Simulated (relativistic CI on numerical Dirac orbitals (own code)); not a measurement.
## Calculated levels, Db LXXVI

Computed by Dirac-Coulomb-Breit CI, orbitals from a KLI potential per configuration, a model potential for QED, unscaled Slater integrals (own radial code, finite nucleus).

Configuration list (outside the closed core [Ar]): 3d¹⁰4s², 3d¹⁰4s4p, 3d¹⁰4p², 3d¹⁰4s4d, 3d¹⁰4s4f, 3d¹⁰4d², 3d¹⁰4p4d, 3d¹⁰4f², 3d¹⁰4p4f, 3d¹⁰4d4f, 3d¹⁰4s5s, 3d¹⁰4s5p, 3d¹⁰4s5d, 3d¹⁰4s5f, 3d¹⁰4s5g, 3d¹⁰4s6s, 3d¹⁰4s6p, 3d⁹4s²4p, 3d¹⁰4s6d, 3d¹⁰4s6f, 3d¹⁰4s7s, 3d⁹4s²4d, 3d⁹4s²4f, 3d⁹4s²5s, 3d⁹4s²5p, 3d⁹4s²5d. Double excitations out of closed p, d and f shells are left out; levels of such configurations are missing from the list, as are those of other unlisted configurations, and high levels can miss mixing partners. These lack a partner that the ground configuration has and come out too high: 3d⁹4s²4p, 3d⁹4s²4d, 3d⁹4s²4f, 3d⁹4s²5s, 3d⁹4s²5p.

```csv
No.,Configuration,Term,J,E (Ry),%,Next component (%),Landé g
1,3d¹⁰4s²,¹S,0,0.000,100,,
2,3d¹⁰4s4p,³P°,0,12.335,100,,
3,3d¹⁰4s4p,³P°,1,13.352,69,31 ¹P°,1.328
4,3d¹⁰4p²,³P,0,27.965,67,32 ¹S,
5,3d¹⁰4s4p,³P°,2,61.419,100,,1.486
6,3d¹⁰4s4p,¹P°,1,63.412,69,31 ³P°,1.142
7,3d¹⁰4p²,³P,1,76.135,100,,1.489
8,3d¹⁰4p²,¹D,2,76.275,63,32 ³P,1.147
9,3d¹⁰4s4d,³D,1,81.521,100,,0.487
10,3d¹⁰4s4d,³D,2,82.203,67,29 ¹D,1.105
11,3d¹⁰4s4d,³D,3,90.810,100,,1.321
12,3d¹⁰4s4d,¹D,2,91.834,67,32 ³D,1.046
13,3d¹⁰4p4d,³F°,2,94.476,75,20 ¹D°,0.749
14,3d¹⁰4p4d,³D°,1,96.684,51,32 ¹P°,0.819
15,3d¹⁰4p4d,³P°,2,104.992,48,35 ³D°,1.276
16,3d¹⁰4p4d,³F°,3,105.084,47,30 ¹F°,1.097
17,3d¹⁰4s4f,³F°,2,111.174,100,,0.656
18,3d¹⁰4s4f,³F°,3,111.365,69,31 ¹F°,1.045
19,3d¹⁰4s4f,³F°,4,114.047,100,,1.238
20,3d¹⁰4s4f,¹F°,3,114.670,67,31 ³F°,1.019
21,3d¹⁰4p4f,³G,3,124.719,73,19 ¹F,0.813
22,3d¹⁰4p²,³P,2,125.100,38,20 3d¹⁰4p4f ³F,1.127
23,3d¹⁰4p²,³P,2,125.885,28,26 3d¹⁰4p4f ³F,1.064
24,3d¹⁰4p²,¹S,0,126.505,67,32 ³P,
25,3d¹⁰4p4f,³D,3,128.067,54,30 ³F,1.191
26,3d¹⁰4p4f,³G,4,128.198,42,32 ¹G,1.073
27,3d¹⁰4p4d,³D°,2,144.439,52,23 ¹D°,1.041
28,3d¹⁰4p4d,³P°,0,144.829,100,,
29,3d¹⁰4p4d,³P°,1,144.983,57,38 ³D°,1.081
30,3d¹⁰4p4d,³F°,3,145.057,51,37 ¹F°,1.070
```

Energies count from the lowest computed level; ° marks odd parity.

The mean weight of the leading LS term, summed over parents, in these 30 levels is 71 %, and that of the leading jj configuration (from the same eigenvectors) 96 %, so jj coupling describes them better and the LS labels are nominal.

At this charge energies of transitions that change n are usually good to better than 1 %, and those within a shell (Δn = 0) to a few per cent.

LS names give the leading component of a level, which can be under half, so a name can repeat, a term be missing and a line seem to break the LS rules.

Timing: the calculation behind this took 1.7 s (wall time) on one thread of Arm Neoverse V2. The host was shared with other jobs.
